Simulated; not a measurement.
The gradient vanishes at this geometry of S4Si.

```xyz
5

S      1.8011    -0.0076     0.0000
S      0.5268     1.6313     0.0000
Si    -1.5032     1.0921     0.0000
S     -1.3887    -1.0052     0.0000
S      0.5638    -1.7107     0.0000
```
Charge 0, spin multiplicity 1.

Question: A frequency calculation with PBE0-D3(BJ)/def2-TZVP, restricted follows. What does it show?

Answer: First-order saddle, 182i cm⁻¹. Harmonic wavenumbers (cm⁻¹): 182i, 99, 284, 288, 445, 450, 475, 497, 546. The lowest imaginary mode moves mainly S1, S5, S4, S2. Stepping along it and relaxing lowers the energy by 11.6 kcal/mol: the network is kept, and the end is three-dimensional, 5 bonds (4 S with 2 neighbours, 1 Si with 2 neighbours), SMILES [Si-]1=[S+]SSS1 (that point against this one: S–S 2.00/2.10 against 2.08/2.11 Å; sorted bond angles differing by up to 9°; S–S–S–S torsions 55° against 0°), and the point group is then C2 (minimum). The finite-difference Hessian keeps the D3 coordination weights fixed. Another start of this set ends 20.3 kcal/mol lower than the final point (planar, 5 bonds (1 S with 1 neighbour, 3 S with 2 neighbours, 1 Si with 3 neighbours); C2v). The multiplicity was held at 1; other spin states were not compared, and one may lie lower.
